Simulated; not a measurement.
Input file:

```yaml
crystal:
  periodic: [false, false, false]
  atoms:
    - { symbol: Si, position_ang: [0.0, 0.0, 0.0] }
    - { symbol: H, position_ang: [0.8436, 0.0, 1.4296] }
    - { symbol: O, position_ang: [1.8237, 0.0, 0.457] }
    - { symbol: H, position_ang: [2.14, -0.9521, 0.3404] }
    - { symbol: O, position_ang: [-0.7913, 1.3709, -0.5594] }
    - { symbol: H, position_ang: [-1.7491, 1.1401, -0.7818] }
    - { symbol: O, position_ang: [-0.7913, -1.3709, -0.5594] }
    - { symbol: H, position_ang: [-1.2459, -1.8365, 0.2129] }
basis:
  gaussian: { orbitals: "6-31G*" }
hamiltonian:
  xc: pbe0
  dispersion: d4
relax:
  f_tol: 0.15
  max_steps: 25
  restrain:
    - { distance: [1, 2], at: 2.21, k: 30.0 }
    - { distance: [0, 1], at: 1.46, k: 30.0 }
    - { distance: [0, 2], at: 1.68, k: 30.0 }
output:
  orbitals: {}
```

Run as:

```bash
$ dft run input.yaml --threads 2 --pin off --max-ram 3072MiB --backend cpu --events-out ev --progress --plain --runs-dir out
```

Hardware: 2 threads of Arm Neoverse V2 (shared host).

Roughly how long does this run take, and how much memory?

22 s, with a peak of 0.13 GiB, for 18 ionic steps.
